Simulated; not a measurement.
Problem. The mean radii <r> (bohr) of the occupied orbitals of an atom or ion are listed with their occupations. Calculated with a radial shooting solver on a logarithmic mesh with Libxc functionals: scalar-relativistic Kohn-Sham, PBE, spin-polarised, spherical densities, finite nucleus; Fermi nuclear charge, rms radius of each element as measured or else 0.836 A^(1/3) + 0.57 fm.

| orbital | occ. | <r> |
|---|---|---|
| 1s down | 1 | 0.01504 |
| 1s up | 1 | 0.01504 |
| 2s up | 1 | 0.06325 |
| 2s down | 1 | 0.06325 |
| 2p up | 3 | 0.05799 |
| 2p down | 3 | 0.05798 |
| 3s up | 1 | 0.1629 |
| 3s down | 1 | 0.1628 |
| 3p up | 3 | 0.1655 |
| 3p down | 3 | 0.1654 |
| 3d up | 5 | 0.1501 |
| 3d down | 5 | 0.1499 |
| 4s up | 1 | 0.3477 |
| 4s down | 1 | 0.3480 |
| 4p up | 3 | 0.3680 |
| 4p down | 3 | 0.3684 |
| 4d up | 5 | 0.3762 |
| 4d down | 5 | 0.3770 |
| 4f up | 7 | 0.3625 |
| 4f down | 2 | 0.3637 |

Name the element and its charge. Open shells, if any, are filled with parallel spins first.

Solution. Z = 86, radon, charge +31: Rn31+ in [Kr] 4d10 4f9. The 1s radius gives Z: for a bare nucleus <r> = (2 gamma + 1)/(2Z) with gamma = sqrt(1 - (Z/c)^2), 0.01487 bohr for Z = 86, and screening makes it slightly larger (0.01504 here). The occupations add up to 55, and the charge is Z minus that.

The run behind this took 0.22 s of wall time on one thread (processor not recorded).
